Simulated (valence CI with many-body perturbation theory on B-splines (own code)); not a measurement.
## Hyperfine factors and g values of Ra²³⁺

Computed by valence CI with perturbative core correlation (CI+MBPT): five valence electrons over a frozen Dirac-Fock core [Kr] 4d10 4f14, radial functions for each j: 11 s, 11 p, 10 d, 8 f, 5 g, 2 h, with the one-electron correlation potential Σ1, the two-electron term Σ2, the three-electron term Σ3, Breit, model QED; selected CI, second order for the rest, scaled by the run's own slope (own B-spline code, finite nucleus).

No measured levels were compared; by estimate levels hold to about 250 cm⁻¹ or 0.2 % of their energy and the worst to 1 %, as in measured heavy ions of charge 2 to 7; those with d or f electrons hold less well. The list stops below the first excitations out of the core.

A/g_I is the dipole constant over the nuclear g factor μ/I (μ in nuclear magnetons, uniformly magnetised nucleus), B/Q the quadrupole constant per barn. Both hold the static response of the core; the bare values leave it out. Large factors of s and p1/2 electrons are usually good to 5 to 10 %; those of open d and f shells near neutrality can be off by tens of per cent, and small factors of p3/2, d and f electrons come from cancelling terms and can be off by a factor of two or in sign, in half-filled shells by more. B is blank for J = 1/2, where it vanishes, and for nearly pure S terms. Energies count from the lowest level.

Levels are named by their leading jj configuration (3d3/2^4 stands for four electrons in 3d with j = 3/2), which in mixed levels can hold well under half, so a name can repeat and another be missing.

```csv
Level,E (cm⁻¹),g,A/g_I (MHz),A/g_I bare,B/Q (MHz/b),B/Q bare
(5s^2 5p1/2^2 5p3/2) J=3/2,0,1.369,21500,19400,45100,42500
(5s^2 5p1/2 5p3/2^2) J=3/2,371150,1.457,-29600,-29700,6890,6520
(5s^2 5p1/2 5p3/2^2) J=5/2,395400,1.198,74900,70900,-134,-108
(5s^2 5p1/2 5p3/2^2) J=1/2,426150,0.663,284000,273000,,
(5s^2 5p1/2^2 5d3/2) J=3/2,730790,0.796,7030,6660,5390,4490
(5s^2 5p3/2^3) J=3/2,802130,1.305,23100,21200,-52300,-49300
(5s^2 5p1/2^2 5d5/2) J=5/2,806030,1.356,90800,86300,266,-225
(5s 5p1/2^2 5p3/2^2) J=5/2,862530,1.334,103000,97600,21100,19600
```

Timing: the calculation behind this needed 1.9 min of wall time on one thread of Arm Neoverse V2. The host was shared with other jobs, which can slow a run.
